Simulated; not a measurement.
Input:

Input:
```yaml
crystal:
  periodic: [false, false, false]
  atoms:
    - {symbol: C, position_ang: [2.49895923, -0.48462890, 0.23797788]}
    - {symbol: C, position_ang: [1.21162017, -0.06056542, -0.01791662]}
    - {symbol: C, position_ang: [0.73051464, 1.01076584, -0.81124619]}
    - {symbol: C, position_ang: [-0.66882476, 1.01475889, -0.74014322]}
    - {symbol: C, position_ang: [-1.06650080, -0.03104651, 0.08024587]}
    - {symbol: N, position_ang: [0.07115752, -0.66682475, 0.50588719]}
    - {symbol: C, position_ang: [-2.42126403, -0.47841628, 0.49396585]}
    - {symbol: H, position_ang: [2.70168878, -1.33313259, 0.87575097]}
    - {symbol: H, position_ang: [3.33636485, 0.03338665, -0.20232086]}
    - {symbol: H, position_ang: [1.35829715, 1.68983477, -1.36353046]}
    - {symbol: H, position_ang: [-1.34068721, 1.70123152, -1.22921437]}
    - {symbol: H, position_ang: [0.08904967, -1.46513793, 1.11509443]}
    - {symbol: H, position_ang: [-2.62241826, -1.50770960, 0.18015537]}
    - {symbol: H, position_ang: [-3.17921488, 0.16150167, 0.04503878]}
    - {symbol: H, position_ang: [-2.54820934, -0.43740702, 1.58051447]}
basis:
  gaussian:
    orbitals: def2-TZVPD
hamiltonian:
  xc: {name: BHLYP}
magnetization: {spin_polarized: true, initial_magnetization: 1}
output: {forces: true}
```

**Question.** Predict the final energy.

**Answer.** -288.09032 Eh (BHLYP/def2-TZVPD). The basis has 331 functions.
